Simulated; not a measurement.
C2H8GaN can be A, `C[NH][GaH][CH3]`, or B, `C[N](C)[GaH2]`.

Calculated with an electronic-structure code (gas phase, PBE0-D4/def2-TZVP geometries, no zero-point term in ΔE). CBS: MP2 limit from def2 TZ/QZ plus the TZ coupled-cluster correction, frozen cores. DFT in def2-TZVPP. B3LYP here is the variant with VWN-RPA as its local correlation; programs differ in this. For Ga outer-core shells are correlated without core-valence functions, which leaves a few kJ/mol of doubt a bond. Scalar relativity is left out up to krypton. Each species was taken in one conformer, which may not be the lowest.

A:

Z-matrix (Å, degrees):
```
C
N 1 1.442
H 1 1.098 2 112.5
H 1 1.098 2 112.5 3 -121.6
H 1 1.092 2 110.0 3 119.2
Ga 2 1.821 1 128.6 3 -119.1
H 2 1.008 1 112.9 3 60.8
C 6 1.963 2 118.9 1 0.0
H 6 1.567 2 114.7 1 179.9
H 8 1.091 6 112.3 2 -2.3
H 8 1.093 6 110.3 2 -123.3
H 8 1.093 6 110.2 2 118.6
```

B:

```xyz
12

C    -1.198    0.125   -0.716
N     0.060    0.035   -0.021
C     0.002   -0.827    1.131
Ga    1.564    0.919   -0.543
H    -1.116    0.786   -1.581
H    -1.533   -0.859   -1.074
H    -1.992    0.518   -0.064
H    -0.281   -1.853    0.853
H    -0.740   -0.476    1.862
H     0.972   -0.871    1.631
H     1.429    1.808   -1.818
H     2.832    0.695    0.340
```

Problem. Which is lower in electronic energy at CCSD(T)/CBS, and by how much? (Estimate.)

Solution. The program gave: A, by 14.9 kcal/mol.

Problem. Give E(B) − E(A) in kcal/mol with MP2/def2-TZVPP, BLYP-D4, B2PLYP, B3LYP, PBE0-D4, r2SCAN-D4, B3LYP-D4. (Estimate.)

Solution. The calculation gave: MP2/def2-TZVPP 14.6, BLYP-D4 12.5, B2PLYP 14.0, B3LYP 13.9, PBE0-D4 13.6, r2SCAN-D4 13.7, B3LYP-D4 13.1. None reverses the order clearly.

Problem. Does the order hold for the free energy at 298.15 K (harmonic terms from PBE0-D4)? (Estimate.)

Solution. The calculation gave: Yes: G(B) − G(A) = +16.4 kcal/mol, for one conformer each. Modes under 60 cm⁻¹, often nearly free rotors, make the harmonic entropy too high.

Largest T1 diagnostic: 0.015.

Leaving LDA and LC-ωPBE aside and taking each functional with its dispersion term where it has one, the values, not all of them listed here, spread over 2.5 kcal/mol, from B97M-V to PBE-QIDH. LDA lies −2.2 kcal/mol from PBE without D4. At CCSD(T), def2-SVP lies −5.1 kcal/mol from the extrapolated value and def2-TZVPP −1.1 kcal/mol.

Wall times of runs on species here (12 atoms): BLYP-D4/def2-TZVPP single point (2 runs), 1.7 to 2.7 s each; PBE0-D4/def2-TZVPP single point (2 runs), 2.5 to 3.2 s each; r2SCAN-D4/def2-TZVPP single point (2 runs), 3.4 to 5.5 s each; CCSD(T)/def2-SVP single point (2 runs), 5.5 to 8 s each; PBE0-D4/def2-TZVP relaxation (2 runs), 25 to 76 s each; CCSD(T)/def2-TZVPP single point (2 runs), 2.1 to 3.2 min each. They ran on 4 threads of AMD EPYC 7B13 or Arm Neoverse V1. The hosts were shared, so the times are rough. The program was a development build.
